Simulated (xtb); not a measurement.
Someone meant to run xtb 6.7.1 with GFN2-xTB on silole (C$_{4}$H$_{6}$Si), singlet, at a GFN2-xTB geometry, atoms displaced at random by about 0.06 Å a coordinate.

Input for xtb:
```
$ xtb mol.xyz --gfn 2 --chrg 0 --uhf 0 --opt --alpb heaxne --json

# file mol.xyz
11

C     -1.15114590     0.76260063    -0.46927966
C     -0.04494009     1.31434250    -0.35870597
Si     1.28724161    -0.05214366     0.24570175
C     -0.24206985    -1.33028560     0.14257957
C     -1.38476664    -0.55829857    -0.10339624
H     -2.06147993     1.32283914    -0.62861162
H      0.26853591     2.45159717    -0.54018626
H      1.71347855     0.08367481     1.48290955
H      2.14562397    -0.46373434    -0.80918097
H     -0.20380993    -2.31303470     0.52085359
H     -2.47974958    -1.13043196    -0.20966631
```

Output, abridged:

```
   ID    Z sym.   atoms
    1    6 C      1, 2, 4, 5
    2   14 Si     3
    3    1 H      6-11

           -------------------------------------------------
          |                Calculation Setup                |
           -------------------------------------------------

########################################################################
[ERROR] Program stopped due to fatal error
-2- Could not setup defaults
-1- solv_model_loadInternalParam: solvent: 'heaxne' is not parametrized
########################################################################
```

Question: Why isn't this the intended calculation, and what should change?

Answer: The solvent name is misspelt. The program stops before any SCF cycle: `-1- solv_model_loadInternalParam: solvent: 'heaxne' is not parametrized`. Mend: a solvent from the ALPB list, or none as in the mended run.
```diff
-$ xtb mol.xyz --gfn 2 --chrg 0 --uhf 0 --opt --alpb heaxne --json
+$ xtb mol.xyz --gfn 2 --chrg 0 --uhf 0 --opt --json
```
The mended run converges to -13.27578 Eh.
